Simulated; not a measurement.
Reactions of CH6FPSi (`C[SiH](F)P`).

Calculated with an electronic-structure code (gas phase, PBE0-D4/def2-TZVP geometries, no zero-point term in ΔE). CCSD(T)/CBS adds triple-zeta CCSD(T) − MP2 to the extrapolated MP2 energy (def2 sets, frozen cores). This one scheme is used for every species. DFT in def2-TZVPP. Elements past krypton have def2 core potentials. For Br, Sb, Se outer-core shells are correlated without core-valence functions, which leaves a few kJ/mol of doubt a bond. Scalar relativity is left out up to krypton. Each species was taken in one conformer, which may not be the lowest.

| reaction | PBE-D4 (kJ/mol) | PBE0-D4 (kJ/mol) | MP2/CBS(def2) (kJ/mol) | ωB97X-V (kJ/mol) | CCSD(T)/CBS(def2) (kJ/mol) |
| --- | --- | --- | --- | --- | --- |
| `C[SiH](F)P` + `N=C(O)O` → `OC(O)=NP` + `C[SiH2]F` | 38 | 37 | 30 | 31 | 34 |
| `C[SiH](F)P` + `BBO` → `BBO[SiH](C)F` + PH₃ | -70 | -77 | -91 | -90 | -91 |
| `C[SiH](F)P` + `CC([SiH3])BCl` → `F[SiH]([SiH3])P` + `CC(C)BCl` | 53 | 56 | 71 | 59 | 62 |
| `C[SiH](F)P` + `BC[SiH2]CC` → `BC[SiH](C)F` + `CC[SiH2]P` | -7 | -8 | -8 | -8 | -8 |
| `C[SiH](F)P` + H₂Se → `P[SeH]` + `C[SiH2]F` | 8 | 7 | 1 | 6 | 4 |
| `C[SiH](F)P` + `[CH3][SbH][CH2]N` → `C[SiH](F)PN` + `[CH3][SbH][CH3]` | -45 | -50 | -56 | -56 | -52 |
| `C[SiH](F)P` + `CCN[SiH3]` → `CCN([SiH3])P` + `C[SiH2]F` | 42 | 40 | 27 | 31 | 31 |
| `C[SiH](F)P` + HBr → `C[SiH](F)Br` + PH₃ | -76 | -81 | -92 | -86 | -87 |
| `C[SiH](F)P` + `C[SiH](O)[SiH2]O` → `C[SiH](O)P` + `C[SiH](F)[SiH2]O` | 2 | 2 | 2 | 3 | 2 |
| `C[SiH](F)P` + `[OH][Al]([F])[Cl]` → `C[SiH](O)P` + `[F][Al]([F])[Cl]` | 3 | 3 | 0 | 4 | 2 |

Largest T1 diagnostic: 0.014, for `OC(O)=NP`.

Wall times of runs on species here (2 to 16 atoms): PBE-D4/def2-TZVPP single point (27 runs), 0.55 to 12 s each on 2 to 4 threads, plus one NVIDIA H100 GPU for one of the runs; PBE0-D4/def2-TZVP vibrational analysis (19 runs), 3.5 s to 11 min each on 2 to 4 threads. They ran on various AMD EPYC, Arm Neoverse and Intel Xeon processors (where recorded). Some hosts and some GPUs were shared with other jobs. The program was a development build.
